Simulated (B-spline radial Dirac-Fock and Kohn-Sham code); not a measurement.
## Auger decay of the L3 hole in No⁺

System: No⁺ in the configuration 1s2 2s2 2p6 3s2 3p6 3d10 4s2 4p6 4d10 4f14 5s2 5p6 5d10 5f14 6s2 6p6 6d1 (an excited configuration).

Input file task.json (cfg lists n, l and occupation; rrms is the nuclear radius in fm):

```json
{"items": [{
  "Z": 102,
  "q": 1,
  "cfg": [[1, 0, 2], [2, 0, 2], [2, 1, 6], [3, 0, 2], [3, 1, 6], [3, 2, 10], [4, 0, 2], [4, 1, 6], [4, 2, 10], [4, 3, 14], [5, 0, 2], [5, 1, 6], [5, 2, 10], [5, 3, 14], [6, 0, 2], [6, 1, 6], [6, 2, 1]],
  "A": 259,
  "rrms": 5.8989,
  "do": ["binding", "quiet", "decay"],
  "holes": ["K", "L1", "L2", "L3", "M1", "M2", "M3", "M4", "M5", "N1", "N2", "N3", "N4", "N5", "N6", "N7"]
}]}
```

Command: `python xray_run.py task.json out`

These are calculated numbers from a radial atomic solver; the model is one-electron (LDA, Dirac) transition rates at Dirac-Fock energies. Kinetic energies are configuration averages from the vacuum level; the two-hole energies are estimated from single-hole states.

| transition | kinetic energy (eV) | width (meV) | share (%) |
| --- | --- | --- | --- |
| L3-M1M3 | 8362.0 | 167 | 3.2 |
| L3-M2M3 | 8792.2 | 287 | 5.5 |
| L3-M1M5 | 9311.0 | 72.0 | 1.4 |
| L3-M2M5 | 9748.2 | 83.7 | 1.6 |
| L3-M3M3 | 10325.7 | 296 | 5.7 |
| L3-M3M4 | 10999.0 | 340 | 6.6 |
| L3-M3M5 | 11293.0 | 406 | 7.9 |
| L3-M4M4 | 11667.3 | 45.0 | 0.9 |
| L3-M4M5 | 11953.8 | 881 | 17.0 |
| L3-M5M5 | 12244.5 | 536 | 10.4 |
| L3-M2N3 | 13081.2 | 51.1 | 1.0 |
| L3-M3N1 | 13974.3 | 45.9 | 0.9 |
| L3-M3N2 | 14180.5 | 71.1 | 1.4 |
| L3-M3N3 | 14610.7 | 129 | 2.5 |
| L3-M3N4 | 14932.3 | 82.8 | 1.6 |
| L3-M3N5 | 15008.4 | 97.3 | 1.9 |
| L3-M4N3 | 15289.4 | 54.9 | 1.1 |
| L3-M5N3 | 15575.7 | 73.8 | 1.4 |
| L3-M4N5 | 15687.7 | 149 | 2.9 |
| L3-M5N4 | 15897.9 | 181 | 3.5 |
| L3-M5N5 | 15975.2 | 210 | 4.1 |
| L3-M5N6 | 16400.7 | 57.9 | 1.1 |
| L3-M5N7 | 16423.9 | 48.6 | 0.9 |
| L3-M5O5 | 16924.8 | 44.4 | 0.9 |

The listed channels hold 85 % of the non-radiative rate. Summed by principal shells, of 5.16 eV in all: LMM 61.2 %, LMN 28.0 %, LMO 6.1 %, LNN 2.9 %, LNO 1.3 %, LMP 0.4 %.
